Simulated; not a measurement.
Q: Md LXXII, configuration [Ar] 3d10 4s2. Calculated with a radial shooting solver on a logarithmic mesh with Libxc functionals: scalar-relativistic Kohn-Sham, LB94 model potential, spin-polarised, spherical densities, finite nucleus; Fermi nuclear charge, rms radius 5.89 fm (estimated from 0.836 A^(1/3) + 0.57 fm). Some entries of the table are withheld. Estimate them.

orbital  occ.  eigenvalue (hartree)  <1/r> (bohr^-1)  r(max) (bohr)
1s          2             -5569.510            147.0       0.006767
2s          2             -1223.553            34.78        0.04145
2p          6             -1014.498            27.38        0.03650
3s          2             -440.1741            12.89         0.1173
3p          6             -382.5536            10.87         0.1220
3d         10             -341.5644            9.969        0.09964
4s          2             -220.0783              (1)         0.2457
4p          0             -198.2642              (2)         0.2609
5s          0             -132.0579            3.780         0.4278

A: 
(1) 4s <1/r> (bohr^-1): 6.361
(2) 4p <1/r> (bohr^-1): 5.599

The calculation behind this took 0.17 s on one thread (processor not recorded).
